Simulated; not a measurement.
Polarisability of neutral nickel, [Ar] 3d8 4s2, at imaginary frequency. Calculated with a radial shooting solver on a logarithmic mesh with Libxc functionals: non-relativistic Kohn-Sham, LB94 model potential, spin-polarised, spherical densities, point nucleus; open shells are filled with parallel spins first. Response by self-consistent Sternheimer equations with the Hartree and adiabatic LDA kernel.

w (hartree),alpha1(iw) (bohr^3)
0.00266,36.77
0.0143,36.64
0.0360,35.92
0.0697,33.78
0.118,29.42
0.186,23.06
0.280,16.24
0.413,10.58
0.605,6.604
0.892,4.029
1.35,2.400
2.12,1.353
3.59,0.6712
6.94,0.2542
17.5,0.05492

Static values: alpha1 = 36.78 bohr^3 (5.450 angstrom^3; uncoupled 65.76). C6 = 261.6, triple-dipole C9 = 6848 atomic units. One-pole (London) frequency 4 C6 / (3 alpha1^2) = 0.258 hartree, against 0.345 for minus the highest occupied eigenvalue. Recommended static value: 49 bohr^3 (Schwerdtfeger and Nagle, 2023 table).

Timing: the calculation behind this took 0.8 s on one thread (processor not recorded).
